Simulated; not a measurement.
Reactions of `NCC[CH2][AlH2]`.

Computed with an electronic-structure code on PBE0-D4/def2-TZVP structures; ΔE is electronic, products minus reactants. CCSD(T)/CBS is the MP2 limit (def2-TZVPP, def2-QZVPP) plus CCSD(T) − MP2 in def2-TZVPP, frozen cores. This one scheme is used for every species, atoms too. DFT in def2-TZVPP. No spin–orbit coupling; open shells (•) take unrestricted orbitals. Spin–orbit coupling would lower the free atoms: a little for Al, C. Elements past krypton have def2 core potentials. For Br, Sn outer-core shells are correlated without core-valence functions, so the limit isn't a true one: a few kJ/mol of doubt a bond, and 10 to 20 or more in all where bonds break to atoms. Scalar relativity is left out up to krypton. Each species was taken in one conformer, which may not be the lowest.

| reaction | CCSD(T)/CBS(def2) (kcal/mol) |
| --- | --- |
| `NCC[CH2][AlH2]` → Al• + 3 C• + 10 H• + N• | 1270.4 |
| `NCC[CH2][AlH2]` + `CC` → `C[CH2][AlH2]` + `CCCN` | 0.9 |
| `NCC[CH2][AlH2]` + `[SH][SnH3]` → `[AlH2][S][SnH3]` + `CCCN` | -35.1 |
| `NCC[CH2][AlH2]` → `C[CH2][AlH][CH2]N` | -3.3 |
| `NCC[CH2][AlH2]` + HBr → `[AlH2][CH2]CBr` + CH₃NH₂ | 2.4 |
| `NCC[CH2][AlH2]` + `[NH2][AlH2]` → `NC[NH][AlH2]` + `C[CH2][AlH2]` | ? |
| `NCC[CH2][AlH2]` → `CC[N](C)[AlH2]` | ? |
| `NCC[CH2][AlH2]` + H₂ → `CCCN` + `[AlH3]` | -7.0 |
| `NCC[CH2][AlH2]` + CH₃NH₂ → `CNCCN` + `[CH3][AlH2]` | ? |
| `NCC[CH2][AlH2]` → `CN(C)[CH2][AlH2]` | 13.1 |

Q: Fill in the missing values. (Estimate.)

A: The calculation gave: `NCC[CH2][AlH2]` + `[NH2][AlH2]` → `NC[NH][AlH2]` + `C[CH2][AlH2]`: +6.5 kcal/mol; `NCC[CH2][AlH2]` → `CC[N](C)[AlH2]`: -19.3 kcal/mol; `NCC[CH2][AlH2]` + CH₃NH₂ → `CNCCN` + `[CH3][AlH2]`: +0.4 kcal/mol.

Largest T1 diagnostic: 0.018, for Al•.

Wall times of runs on species here (2 to 15 atoms): PBE0-D4/def2-TZVPP single point (18 runs), 0.05 to 4.5 s each; MP2/def2-QZVPP single point (12 runs), 4.4 to 44 s each; CCSD(T)/def2-TZVPP single point (18 runs), 0.1 s to 18 min each; PBE0-D4/def2-TZVP vibrational analysis (15 runs), 0.15 s to 5.3 min each. They ran on 2 to 4 threads of various AMD EPYC, Arm Neoverse and Intel Xeon processors (where recorded). Some hosts were shared, so the times are rough. The program was a development build.
